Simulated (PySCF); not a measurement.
Match the calculated data to a structure.

All candidates are C4H10FNSi3.

- 1H NMR: chemical shifts (computed TMS as zero) by class: 7.27 (2 H), 6.15 (2 H), 5.29 (1 H), 5.05 (2 H), 4.60 (3 H) ppm [GIAO PBE0/pcSseg-1]
- Dipole: 1.82 D [PBE0/pcSseg-1]
- Rotational structure: rotational constants A, B, C: 1.857, 0.621, 0.566 GHz [GFN2-xTB]
- NMR, other nuclei: isotropic shieldings of nuclei other than C and H, by class: 241 (1 N), 346 (1 F), 361 (1 Si), 362 (1 Si), 405 (1 Si) ppm [GIAO PBE0/pcSseg-1]
- 13C NMR: chemical shifts (computed TMS as zero) by class: 156.7 (2 C), 136.0 (2 C) ppm [GIAO PBE0/pcSseg-1]

The electronic properties come from PySCF, for the isolated species, density fitting. Levels stand in brackets. Geometry: GFN2-xTB, one conformer, isolated molecule. GFN2-xTB frequencies show an imaginary mode (48i cm⁻¹), so this geometry is no minimum at that level. Each NMR value is the plain mean over a class of atoms that symmetry, rotation or inversion makes alike.

Question: Which candidate is it?
A. `F[SiH2]N([SiH3])[SiH]1C=CC=C1`
B. `C[SiH2][SiH2]/C(=C\F)[SiH2]C#N`
C. `N#C[C@@H]1C[SiH2][SiH2][C@@H](F)[SiH2]1`
D. `N#C/C([SiH3])=C(/C[SiH3])[SiH2]F`

Answer: A. It is `F[SiH2]N([SiH3])[SiH]1C=CC=C1`. Numbering: `[F:1][SiH2:2][N:3]([SiH3:4])[SiH:5]1[CH:6]=[CH:7][CH:8]=[CH:9]1`. Its formula, C4H10FNSi3, gives 3 degrees of unsaturation: 1 ring and 2 π bonds in the structure found. 4 carbons fall into 2 classes; from least to most shielded: alkene CH carbon [C7/C8] (156.7 ppm, 2 C), alkene CH carbon [C6/C9] (136.0 ppm, 2 C). Hydrogen classes from least to most shielded: 2 H on 2 alkene CH carbons, C7/C8 (7.27 ppm), 2 H on 2 alkene CH carbons, C6/C9 (6.15 ppm), 1 H on an SiH silicon, Si5 (5.29 ppm), 2 H on a fluorine-bound silicon, Si2 (5.05 ppm), 3 H on an SiH3 silicon, Si4 (4.60 ppm). The other shieldings belong to: 241 ppm, nitrogen bridging silicon atoms [N3]; 346 ppm, silicon-bound fluorine [F1]; 361 ppm, fluorine-bound silicon [Si2]; 362 ppm, SiH silicon [Si5]; 405 ppm, SiH3 silicon [Si4]. The optimised geometry has point group C1 and is an asymmetric top.

The others, at the same levels:
- `C[SiH2][SiH2]/C(=C\F)[SiH2]C#N` fails: it has 4 carbon classes against 2; its computed 13C shifts are 172.0 (1 C), 123.2 (1 C), 105.3 (1 C), -8.4 (1 C) ppm, 1H shifts are 7.13 (1 H), 4.69 (2 H), 4.41 (2 H), 4.04 (2 H), 0.34 (3 H) ppm and rotational constant A is 1.489 GHz (against 1.857 GHz).
- `N#C/C([SiH3])=C(/C[SiH3])[SiH2]F` fails: it has 4 carbon classes against 2; its computed 13C shifts are 191.9 (1 C), 123.8 (1 C), 115.9 (1 C), 26.5 (1 C) ppm, 1H shifts are 5.50 (2 H), 4.35 (3 H), 4.05 (3 H), 2.50 (2 H) ppm and rotational constant A is 1.054 GHz (against 1.857 GHz).
- `N#C[C@@H]1C[SiH2][SiH2][C@@H](F)[SiH2]1` fails: it has 4 carbon classes against 2; its computed 13C shifts are 126.7 (1 C), 82.0 (1 C), 14.0 (1 C), 6.9 (1 C) ppm, 1H shifts are 5.66 (1 H), 4.64 (1 H), 4.26 (1 H), 4.23 (1 H), 4.23 (1 H), 4.10 (1 H), 4.03 (1 H), 2.11 (1 H), 1.94 (1 H), 1.26 (1 H) ppm and rotational constant A is 1.411 GHz (against 1.857 GHz).

Each candidate is one conformer, not necessarily the lowest. The conformers computed, where there is a choice (atom-mapped SMILES and torsion angles):
- `[F:1][SiH2:2][N:3]([SiH3:4])[SiH:5]1[CH:6]=[CH:7][CH:8]=[CH:9]1`: F1–Si2–N3–Si4 -81°, Si2–N3–Si5–C6 -120°
- `[CH3:1][SiH2:2][SiH2:3]/[C:4](=[CH:5]\[F:6])[SiH2:7][C:8]#[N:9]`: C1–Si2–Si3–C4 138°, Si2–Si3–C4–C5 -70°, Si3–C4–Si7–C8 56°
- `[N:1]#[C:2]/[C:3]([SiH3:4])=[C:5](/[CH2:6][SiH3:7])[SiH2:8][F:9]`: C3–C5–C6–Si7 96°, C3–C5–Si8–F9 179°

The conformers of `N#C[C@@H]1C[SiH2][SiH2][C@@H](F)[SiH2]1` aren't listed.

Run times: 4 timed runs behind this (PBE0/pcSseg-1 NMR shielding; inputs of 19 atoms) took 50 to 98 s of wall time each, on one thread of Arm Neoverse N1 or Arm Neoverse V1. The hosts were shared with other jobs.
